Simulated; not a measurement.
C$_{2}$H$_{6}$BBr, singlet: at the start structure of a reaction step.

Input (in.yaml):

```yaml
crystal:
  periodic: [false, false, false]
  atoms:
    - {symbol: B, position_ang: [-0.051974, -0.289720, -0.408491]}
    - {symbol: Br, position_ang: [-0.250731, -1.403826, -1.980601]}
    - {symbol: C, position_ang: [-0.250155, 1.243767, -0.574761]}
    - {symbol: H, position_ang: [0.735734, 1.666900, -0.815856]}
    - {symbol: C, position_ang: [0.295881, -0.986937, 0.937506]}
    - {symbol: H, position_ang: [-0.917783, 1.525005, -1.389573]}
    - {symbol: H, position_ang: [-0.570604, 1.724913, 0.353086]}
    - {symbol: H, position_ang: [-0.659007, -1.234528, 1.423137]}
    - {symbol: H, position_ang: [0.843554, -1.923559, 0.830182]}
    - {symbol: H, position_ang: [0.825084, -0.322116, 1.625369]}
basis:
  gaussian: {orbitals: 6-31G}
hamiltonian: {xc: {name: B3LYP}, dispersion: d4}
```

Run by:

```bash
dft run in.yaml --threads 4 --pin off --events-out ev --progress --plain --max-ram 9574MiB
```

The run's output:

```
Functional definition: B3LYP
  name "B3LYP"
  cite "Stephens, Devlin, Chabalowski & Frisch, J. Phys. Chem. 98, 11623 (1994) doi:10.1021/j100096a001"
  cite "Becke, Phys. Rev. A 38, 3098 (1988) doi:10.1103/PhysRevA.38.3098"
  cite "Lee, Yang & Parr, Phys. Rev. B 37, 785 (1988) doi:10.1103/PhysRevB.37.785"
  cite "Vosko, Wilk & Nusair, Can. J. Phys. 58, 1200 (1980) doi:10.1139/p80-159"
  parameter a0 = 0.2
  parameter ax = 0.72
  parameter ac = 0.81
  exchange = (1 - a0 - ax)*slater_x + ax*b88_x + a0*exact_x
  correlation = (1 - ac)*vwn_rpa_c + ac*lyp_c
831 factors; integrals over basis functions are off by at most 3.3e-4 eV
mean field evaluation 1: about -72879.6174 eV, gradient 5.3e1 eV
mean field evaluation 2: about -72877.8679 eV, gradient 5.6e1 eV
mean field evaluation 4: about -72886.2218 eV, gradient 2.0e0 eV
mean field evaluation 8: about -72886.3646 eV, gradient 6.5e-2 eV
mean field evaluation 16: about -72886.3646 eV, gradient 9.8e-6 eV
mean field -72886.36464896 eV, -2678.5244966968 hartree, gradient 9.8e-6 eV, S^2 0.000000; 0 other end points of the search recorded, 0 dependent functions left out
reference -72886.36484917 eV, -2678.5245040545 hartree; 29, 29 occupied and 39, 39 virtual orbitals, 831 factors
Total energy: -72886.66591202 eV, -2678.5355679103 hartree
```

Hardware: 4 CPU threads of an Arm Neoverse V2, shared host. Wall time about 0.75 s.
